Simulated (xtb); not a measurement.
xtb input:

```bash
xtb mol.xyz --gfn 1 --opt tight --chrg 0 --uhf 0
```
mol.xyz:
```
3

Li    -0.00000000    -0.00000000    -1.86756739
C      0.00000000     0.00000000     1.06166983
N     -0.00000000    -0.00000000    -0.10961669
```

Problem. Which total energy does the run end on?

Solution. -5.58454 Eh (GFN1-xTB).
